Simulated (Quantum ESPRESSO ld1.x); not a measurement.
The numbers below are computed, except where a source is named.
Th I, 90 electrons, occupied as [Hg] 6p5.5 6d2.5 7s2 (fractional occupations, a model configuration). Code: ld1.x of Quantum ESPRESSO 7.5. Model: Dirac Kohn-Sham, PBE, spin-unpolarised, spherical densities, point nucleus; open shells fill j = l - 1/2 first.

Normalised radial functions P(r) = r R(r) (large component), r in bohr:

r,6p1/2,7s1/2,6d3/2
0.0006544,0.0065,0.0163,0.0000
0.0009012,0.0086,0.0202,0.0000
0.001241,0.0115,0.0247,0.0000
0.001709,0.0157,0.0297,0.0001
0.002354,0.0216,0.0351,0.0001
0.003215,0.0298,0.0399,0.0002
0.004428,0.0419,0.0434,0.0005
0.006098,0.0589,0.0436,0.0011
0.008398,0.0820,0.0381,0.0023
0.01156,0.1111,0.0242,0.0048
0.01593,0.1427,0.0004,0.0100
0.02193,0.1663,-0.0308,0.0203
0.0302,0.1617,-0.0588,0.0387
0.04159,0.1022,-0.0643,0.0679
0.05728,-0.0250,-0.0278,0.1048
0.07888,-0.1768,0.0438,0.1321
0.1078,-0.2313,0.0928,0.1158
0.1484,-0.0701,0.0466,0.0233
0.2044,0.2291,-0.0803,-0.1186
0.2814,0.3091,-0.1224,-0.1878
0.3876,-0.0526,0.0303,-0.0649
0.5338,-0.4655,0.1850,0.1826
0.7351,-0.3054,0.0655,0.2977
1.012,0.3812,-0.2180,0.0997
1.394,0.8806,-0.2572,-0.2897
1.92,0.7899,0.0721,-0.5844
2.623,0.4057,0.4499,-0.6239
3.612,0.1190,0.5802,-0.4731
4.974,0.0185,0.4281,-0.2653
6.85,0.0013,0.1960,-0.1061
9.433,0.0000,0.0536,-0.0282
12.99,0.0000,0.0075,-0.0043

6p1/2: eigenvalue -29.646 eV, 4 radial nodes at r = 0.0543, 0.160, 0.375, 0.858 bohr, <r> = 1.71 bohr, 90 % of the charge inside 2.46 bohr. 7s1/2: eigenvalue -4.483 eV, 6 radial nodes at r = 0.0160, 0.0655, 0.168, 0.370, 0.792, 1.82 bohr, <r> = 4.03 bohr, 90 % of the charge inside 5.86 bohr. 6d3/2: eigenvalue -3.590 eV, 3 radial nodes at r = 0.157, 0.423, 1.11 bohr, <r> = 3.00 bohr, 90 % of the charge inside 4.64 bohr.

The run behind this took 0.95 s (wall time) on one thread of Intel Xeon at 2.6 GHz. The host was shared with other jobs.
